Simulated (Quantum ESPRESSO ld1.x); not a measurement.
ld1.x (Quantum ESPRESSO 7.5) input

```
 &input
    atom='Cm',
    iswitch=1,
    rel=1,
    lsd=1,
    dft='PW',
    config='[Rn] 5f7 6d1 7s2',
    verbosity='high',
    prefix='ld1',
    max_out_wfc=37,
    file_charge='ld1.rho',
 /
```

Command: `OMP_NUM_THREADS=1 ld1.x < ld1.in > ld1.out`

Standard output:

```
     Program LD1 v.7.5 starts

     --------------------------- All-electron run ----------------------------

     scalar relativistic calculation

     atomic number is 96.00
     dft =PW   lsd =1 sic =0 latt =0  beta=0.20 tr2=1.0E-14
     Exchange-correlation= PW
                           (   1   4   0   0   0   0   0)
     mesh =2147 r(mesh) =  99.84828 a.u. xmin = -8.00 dx = 0.00800
     1 Ry =  13.60569312 eV, c = 137.03599908

     n l     nl                  e(Ry)          e(Ha)          e(eV)
     1 0     1S 1( 1.00)   -9473.280583021   -4736.640291510-128890.5484806
     2 0     2S 1( 1.00)   -1800.913186427    -900.456593213 -24502.6721557
     2 1     2P 1( 3.00)   -1471.400473903    -735.700236952 -20019.4233090
     3 0     3S 1( 1.00)    -461.072125155    -230.536062577  -6273.2058424
     3 1     3P 1( 3.00)    -370.629889274    -185.314944637  -5042.6765357
     4 0     4S 1( 1.00)    -120.518849747     -60.259424873  -1639.7424852
     4 1     4P 1( 3.00)     -91.050696477     -45.525348238  -1238.8078349
     3 2     3D 1( 5.00)    -297.643869549    -148.821934775  -4049.6511490
     5 0     5S 1( 1.00)     -27.564105914     -13.782052957   -375.0287663
     5 1     5P 1( 3.00)     -18.250427572      -9.125213786   -248.3097169
     4 2     4D 1( 5.00)     -63.323628449     -31.661814224   -861.5618561
     6 0     6S 1( 1.00)      -4.228557585      -2.114278792    -57.5324569
     5 2     5D 1( 5.00)      -8.981359801      -4.490679901   -122.1976253
     4 3     4F 1( 7.00)     -34.567774079     -17.283887039   -470.3185261
     6 1     6P 1( 3.00)      -1.990301228      -0.995150614    -27.0794277
     5 3     5F 1( 7.00)      -0.602199546      -0.301099773     -8.1933422
     6 2     6D 1( 1.00)      -0.190759885      -0.095379943     -2.5954205
     7 0     7S 1( 1.00)      -0.364727682      -0.182363841     -4.9623729
     1 0     1S 2( 1.00)   -9473.280706083   -4736.640353041-128890.5501549
     2 0     2S 2( 1.00)   -1800.908831932    -900.454415966 -24502.6129098
     2 1     2P 2( 3.00)   -1471.396438513    -735.698219256 -20019.3684047
     3 0     3S 2( 1.00)    -461.012838783    -230.506419392  -6272.3992102
     3 1     3P 2( 3.00)    -370.568158783    -185.284079391  -5041.8366495
     4 0     4S 2( 1.00)    -120.474235329     -60.237117664  -1639.1354751
     4 1     4P 2( 3.00)     -91.009291663     -45.504645832  -1238.2444937
     3 2     3D 2( 5.00)    -297.593509144    -148.796754572  -4048.9659608
     5 0     5S 2( 1.00)     -27.368416882     -13.684208441   -372.3662814
     5 1     5P 2( 3.00)     -18.006153888      -9.003076944   -244.9862041
     4 2     4D 2( 5.00)     -63.278041014     -31.639020507   -860.9416075
     6 0     6S 2( 1.00)      -3.954304574      -1.977152287    -53.8010546
     5 2     5D 2( 5.00)      -8.695975435      -4.347987717   -118.3147732
     4 3     4F 2( 7.00)     -34.504492995     -17.252246497   -469.4575430
     6 1     6P 2( 3.00)      -1.777719846      -0.888859923    -24.1871107
     5 3     5F 2( 0.00)      -0.320415801      -0.160207900     -4.3594791
     6 2     6D 2( 0.00)      -0.105124795      -0.052562398     -1.4302957
     7 0     7S 2( 1.00)      -0.310597764      -0.155298882     -4.2258979

     final scf error:  3.1E-15 reached in  29 iterations

     Etot =  -62421.267698 Ry,  -31210.633849 Ha, -849284.612653 eV
     Total magnetization:    8.00 Bohr mag.

     Ekin =   74968.713308 Ry,   37484.356654 Ha, 1020001.307094 eV
     Encl = -159466.939880 Ry,  -79733.469940 Ha,-2169658.247275 eV
     Eh   =   23067.342860 Ry,   11533.671430 Ha,  313847.188113 eV
     Exc  =    -990.383986 Ry,    -495.191993 Ha,  -13474.860585 eV

     normalization and overlap integrals

     s(1S/1S) =  1.000000  <r> =   0.0128  <r2> =    0.0002  r(max) =   0.0075
     s(1S/2S) = -0.060417
     s(1S/3S) = -0.026311
     s(1S/4S) = -0.013455
     s(1S/5S) = -0.006901
     s(1S/6S) = -0.003124
     s(1S/7S) = -0.000992
     s(2S/2S) =  1.000000  <r> =   0.0537  <r2> =    0.0034  r(max) =   0.0450
     s(2S/3S) = -0.017488
     s(2S/4S) = -0.008495
     s(2S/5S) = -0.004303
     s(2S/6S) = -0.001942
     s(2S/7S) = -0.000617
     s(2P/2P) =  1.000000  <r> =   0.0507  <r2> =    0.0032  r(max) =   0.0390
     s(2P/3P) = -0.012977
     s(2P/4P) = -0.006021
     s(2P/5P) = -0.002926
     s(2P/6P) = -0.001167
     s(3S/3S) =  1.000000  <r> =   0.1386  <r2> =    0.0220  r(max) =   0.1284
     s(3S/4S) = -0.006343
     s(3S/5S) = -0.003081
     s(3S/6S) = -0.001378
     s(3S/7S) = -0.000437
     s(3P/3P) =  1.000000  <r> =   0.1439  <r2> =    0.0241  r(max) =   0.1326
     s(3P/4P) = -0.005151
     s(3P/5P) = -0.002400
     s(3P/6P) = -0.000949
     s(4S/4S) =  1.000000  <r> =   0.2988  <r2> =    0.1007  r(max) =   0.2858
     s(4S/5S) = -0.002278
     s(4S/6S) = -0.000991
     s(4S/7S) = -0.000313
     s(4P/4P) =  1.000000  <r> =   0.3240  <r2> =    0.1191  r(max) =   0.3072
     s(4P/5P) = -0.001819
     s(4P/6P) = -0.000701
     s(3D/3D) =  1.000000  <r> =   0.1312  <r2> =    0.0201  r(max) =   0.1086
     s(3D/4D) = -0.003787
     s(3D/5D) = -0.001572
     s(3D/6D) = -0.000373
     s(5S/5S) =  1.000000  <r> =   0.6130  <r2> =    0.4200  r(max) =   0.5825
     s(5S/6S) = -0.000672
     s(5S/7S) = -0.000209
     s(5P/5P) =  1.000000  <r> =   0.6930  <r2> =    0.5390  r(max) =   0.6516
     s(5P/6P) = -0.000467
     s(4D/4D) =  1.000000  <r> =   0.3353  <r2> =    0.1293  r(max) =   0.3096
     s(4D/5D) = -0.001336
     s(4D/6D) = -0.000310
     s(6S/6S) =  1.000000  <r> =   1.3386  <r2> =    2.0018  r(max) =   1.2259
     s(6S/7S) = -0.000118
     s(5D/5D) =  1.000000  <r> =   0.8056  <r2> =    0.7367  r(max) =   0.7347
     s(5D/6D) = -0.000201
     s(4F/4F) =  1.000000  <r> =   0.3276  <r2> =    0.1251  r(max) =   0.2660
     s(4F/5F) = -0.000690
     s(6P/6P) =  1.000000  <r> =   1.6725  <r2> =    3.1532  r(max) =   1.4735
     s(5F/5F) =  1.000000  <r> =   1.2189  <r2> =    1.8267  r(max) =   0.9191
     s(6D/6D) =  1.000000  <r> =   3.0375  <r2> =   11.1559  r(max) =   2.2159
     s(7S/7S) =  1.000000  <r> =   3.7259  <r2> =   15.7191  r(max) =   3.1761
     s(1S/1S) =  1.000000  <r> =   0.0128  <r2> =    0.0002  r(max) =   0.0075
     s(1S/2S) = -0.060418
     s(1S/3S) = -0.026312
     s(1S/4S) = -0.013453
     s(1S/5S) = -0.006925
     s(1S/6S) = -0.003085
     s(1S/7S) = -0.000921
     s(2S/2S) =  1.000000  <r> =   0.0537  <r2> =    0.0034  r(max) =   0.0450
     s(2S/3S) = -0.017489
     s(2S/4S) = -0.008494
     s(2S/5S) = -0.004318
     s(2S/6S) = -0.001918
     s(2S/7S) = -0.000573
     s(2P/2P) =  1.000000  <r> =   0.0507  <r2> =    0.0032  r(max) =   0.0390
     s(2P/3P) = -0.012978
     s(2P/4P) = -0.006021
     s(2P/5P) = -0.002938
     s(2P/6P) = -0.001134
     s(3S/3S) =  1.000000  <r> =   0.1386  <r2> =    0.0220  r(max) =   0.1284
     s(3S/4S) = -0.006342
     s(3S/5S) = -0.003092
     s(3S/6S) = -0.001361
     s(3S/7S) = -0.000406
     s(3P/3P) =  1.000000  <r> =   0.1439  <r2> =    0.0241  r(max) =   0.1326
     s(3P/4P) = -0.005151
     s(3P/5P) = -0.002411
     s(3P/6P) = -0.000923
     s(4S/4S) =  1.000000  <r> =   0.2988  <r2> =    0.1007  r(max) =   0.2858
     s(4S/5S) = -0.002285
     s(4S/6S) = -0.000978
     s(4S/7S) = -0.000290
     s(4P/4P) =  1.000000  <r> =   0.3240  <r2> =    0.1191  r(max) =   0.3072
     s(4P/5P) = -0.001826
     s(4P/6P) = -0.000681
     s(3D/3D) =  1.000000  <r> =   0.1312  <r2> =    0.0201  r(max) =   0.1086
     s(3D/4D) = -0.003787
     s(3D/5D) = -0.001580
     s(3D/6D) = -0.000317
     s(5S/5S) =  1.000000  <r> =   0.6116  <r2> =    0.4181  r(max) =   0.5825
     s(5S/6S) = -0.000666
     s(5S/7S) = -0.000195
     s(5P/5P) =  1.000000  <r> =   0.6911  <r2> =    0.5361  r(max) =   0.6516
     s(5P/6P) = -0.000456
     s(4D/4D) =  1.000000  <r> =   0.3352  <r2> =    0.1292  r(max) =   0.3096
     s(4D/5D) = -0.001342
     s(4D/6D) = -0.000264
     s(6S/6S) =  1.000000  <r> =   1.3502  <r2> =    2.0386  r(max) =   1.2357
     s(6S/7S) = -0.000108
     s(5D/5D) =  1.000000  <r> =   0.8034  <r2> =    0.7332  r(max) =   0.7288
     s(5D/6D) = -0.000172
     s(4F/4F) =  1.000000  <r> =   0.3275  <r2> =    0.1250  r(max) =   0.2660
     s(4F/5F) = -0.000677
     s(6P/6P) =  1.000000  <r> =   1.7054  <r2> =    3.2861  r(max) =   1.4973
     s(5F/5F) =  1.000000  <r> =   1.2705  <r2> =    2.0444  r(max) =   0.9191
     s(6D/6D) =  1.000000  <r> =   3.5148  <r2> =   15.3698  r(max) =   2.3813
     s(7S/7S) =  1.000000  <r> =   3.9279  <r2> =   17.5253  r(max) =   3.3057

     ------------------------ End of All-electron run ------------------------
```

Run on one thread of a shared host, so times are rough (Intel(R) Xeon(R) Processor @ 2.60GHz): 0.9 s of CPU time, 1.6 s wall, 29 iterations on 2147 mesh points.
